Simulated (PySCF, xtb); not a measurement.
In(H)2(OH)(HOMe) (CH7InO2), SMILES CO.[OH][InH2] (of its parts, which are bonded in the computed structure), neutral, multiplicity 1.

Harmonic wavenumbers (cm⁻¹) from GFN2-xTB (xtb) at its own minimum, in rising order: 46, 65, 92, 147, 153, 195, 309, 346, 395, 427, 483, 574, 635, 1023, 1043, 1133, 1278, 1404, 1460, 1461, 1607, 1661, 2952, 2959, 3020, 3509, 3673.

Task: What does PBE-D3(BJ)/def2-SVP in PySCF give at its own minimum? (The exact figures need the calculation; the answer reports its results.)

Result: 67, 141, 168, 199, 251, 301, 359, 371, 419, 518, 552, 562, 785, 1020, 1051, 1140, 1294, 1407, 1431, 1448, 1719, 1740, 2941, 3040, 3057, 3713, 3723. Paired by order, the mean absolute difference is 56 cm⁻¹ and the zero-point energies are 45.8 and 47.8 kcal/mol.
